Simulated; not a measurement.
Kr4+, configuration [Ar] 3d10 4s2 4p2. Calculated with a radial shooting solver on a logarithmic mesh with Libxc functionals: Dirac Kohn-Sham, exchange-only PBE, spin-unpolarised, spherical densities, point nucleus; open shells fill j = l - 1/2 first.

Normalised radial functions P(r) = r R(r) (large component), r in bohr:

| r | 3p1/2 | 3d5/2 | 4s1/2 |
|---|---|---|---|
| 0.003977 | 0.0119 | 0.0000 | 0.0777 |
| 0.005138 | 0.0182 | 0.0001 | 0.0952 |
| 0.00669 | 0.0281 | 0.0002 | 0.1155 |
| 0.008711 | 0.0437 | 0.0005 | 0.1374 |
| 0.01125 | 0.0668 | 0.0010 | 0.1584 |
| 0.01465 | 0.1026 | 0.0022 | 0.1766 |
| 0.01908 | 0.1557 | 0.0045 | 0.1861 |
| 0.02465 | 0.2290 | 0.0091 | 0.1802 |
| 0.03209 | 0.3313 | 0.0185 | 0.1500 |
| 0.04179 | 0.4609 | 0.0366 | 0.0872 |
| 0.05398 | 0.6025 | 0.0689 | -0.0074 |
| 0.07029 | 0.7370 | 0.1276 | -0.1304 |
| 0.09153 | 0.8064 | 0.2259 | -0.2499 |
| 0.1182 | 0.7407 | 0.3725 | -0.3136 |
| 0.154 | 0.4658 | 0.5833 | -0.2674 |
| 0.2005 | -0.0360 | 0.8419 | -0.0772 |
| 0.259 | -0.6521 | 1.0961 | 0.2015 |
| 0.3372 | -1.2179 | 1.2896 | 0.4487 |
| 0.4391 | -1.4830 | 1.3350 | 0.4778 |
| 0.5672 | -1.3592 | 1.2044 | 0.2103 |
| 0.7385 | -0.9542 | 0.9273 | -0.2818 |
| 0.9616 | -0.5044 | 0.5963 | -0.7541 |
| 1.242 | -0.1989 | 0.3165 | -0.9627 |
| 1.617 | -0.0514 | 0.1262 | -0.8397 |
| 2.106 | -0.0080 | 0.0353 | -0.5107 |
| 2.721 | -0.0007 | 0.0067 | -0.2178 |
| 3.543 | 0.0000 | 0.0007 | -0.0568 |
| 4.613 | 0.0000 | 0.0000 | -0.0081 |

3p1/2: eigenvalue -255.20 eV, 1 radial node at r = 0.197 bohr, <r> = 0.533 bohr, 90 % of the charge inside 0.812 bohr. 3d5/2: eigenvalue -135.52 eV, 0 radial nodes, <r> = 0.554 bohr, 90 % of the charge inside 0.906 bohr. 4s1/2: eigenvalue -71.554 eV, 3 radial nodes at r = 0.0531, 0.216, 0.640 bohr, <r> = 1.43 bohr, 90 % of the charge inside 2.08 bohr.

Time and hardware: the run behind this took 0.11 s on one thread (processor not recorded).
